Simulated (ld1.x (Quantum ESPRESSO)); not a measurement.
# potassium RRKJ: all-electron and pseudo phase curves

K, norm-conserving RRKJ (Kleinman–Bylander form), made with ld1.x (Quantum ESPRESSO) 7.5 (Wu–Cohen, fully relativistic). Core [Ne], reference 3s2 3p6 4s1 4p0. Waves: 3s (bound): rc 1.15 bohr; 3p (bound): rc 1.70 bohr; 3d channel at 0.05 Ry: rc 1.45 bohr. Local part: all-electron potential smoothed inside 1.45 bohr (lloc = -1). Core correction: a·sin(br)/r model core inside 1.15 bohr. rho0 = 0.005.

Open shells are filled in proportion to 2j + 1 (rel_dist='average').

Occupied shells without a wave of their own: 4s. They enter only through the test configuration that unscreens the potential, and ld1.x also counts them in the model core charge.

The phase is arctan(r·u′/u) with u = r·R(r), unwrapped; energies in Ry, scanned from -5 to 5 Ry. A pole is an energy at which the radial function vanishes at the test radius. The pseudo phase is shifted by a multiple of π to meet the all-electron one at the reference energy, and phase errors are pseudo minus all-electron; the curves can meet again beyond the range given. Levels narrower than the energy grid can be missing from the lists of poles.

Task: For each channel, where are the poles, and over which energies does the pseudopotential scatter like the atom?

Result:

| channel | radius (bohr) | reference energy (Ry) | poles, all-electron | poles, pseudo | unbroken range about the reference energy with phases within 0.05 rad | phase error 1 Ry above the reference energy (rad) |
| --- | --- | --- | --- | --- | --- | --- |
| s | 1.84 | -2.60 | -1.44 | -1.45 | below 3.4 | -0.000 |
| p1/2 | 1.84 | -1.40 | 0.06 | 0.06 | below 4.4 | -0.001 |
| p3/2 | 1.84 | -1.38 | 0.11 | 0.10 | below 4.4 | -0.001 |
| d3/2 | 1.84 | 0.05 | 2.20 | 2.24 | below 4.8 | +0.003 |
| d5/2 | 1.84 | 0.05 | 2.21 | 2.24 | below 4.8 | +0.003 |

ld1.x takes every shell without a wave as core, so the model core holds the 4s electrons as well and exchange and correlation see them twice. This cancels in the reference configuration, but the file is broken for other ones, and its errors say nothing about a proper core correction.

Phases in the p1/2 channel:

```tsv
E (Ry)	all-electron	pseudo
-5.00	1.264	1.264
-4.48	1.232	1.231
-3.96	1.185	1.185
-3.44	1.113	1.112
-2.92	0.983	0.982
-2.40	0.689	0.688
-1.88	-0.115	-0.115
-1.36	-1.012	-1.012
-0.84	-1.355	-1.355
-0.32	-1.504	-1.504
0.20	-1.590	-1.591
0.72	-1.651	-1.652
1.24	-1.700	-1.702
1.76	-1.746	-1.749
2.28	-1.793	-1.798
2.80	-1.847	-1.855
3.32	-1.914	-1.927
3.84	-2.006	-2.029
4.36	-2.146	-2.190
4.88	-2.381	-2.477
```

Run time: the calculation behind this needed 2.7 s on one thread (processor not recorded).
